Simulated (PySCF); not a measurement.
## Correlation energy of Bk⁷⁶⁺ (berkelium, charge +76)

[Ar] 3d3, high-spin 4F determinant. Computed with PySCF 2.14 in an even-tempered Gaussian basis (16 s from 26 bohr⁻², ratio 2.5; 13 p from 34 bohr⁻², ratio 2.5; 7 d from 34 bohr⁻², ratio 2.5; 4 f from 120 bohr⁻², ratio 2.7; 3 g from 180 bohr⁻², ratio 2.7), with scalar relativity by spin-free X2C-1e. Frozen: [Ne]; 11 electrons correlated; the 26 highest virtual orbitals of each spin left out.

MP2 pair energies summed by pair of shells (mhartree):

| pair | energy | share (%) |
| --- | --- | --- |
| 3p-3p | -222.94 | 44.9 |
| 3p-3d | -157.82 | 31.8 |
| 3s-3p | -56.84 | 11.4 |
| 3s-3d | -28.45 | 5.7 |
| 3d-3d | -20.48 | 4.1 |
| 3s-3s | -10.34 | 2.1 |

Total MP2 correlation energy: -496.87 mhartree.

At this charge the one-electron X2C treatment keeps the bare 1/r₁₂, with no two-electron picture change or Breit term. The effect here is smaller than on the frozen 1s shell; and a scalar Hamiltonian misses the large spin-orbit splitting of the p shells, which matters for ns² → np² pairs.

Spin-orbit coupling is strong in this species, so the high-spin LS determinant is a model state.
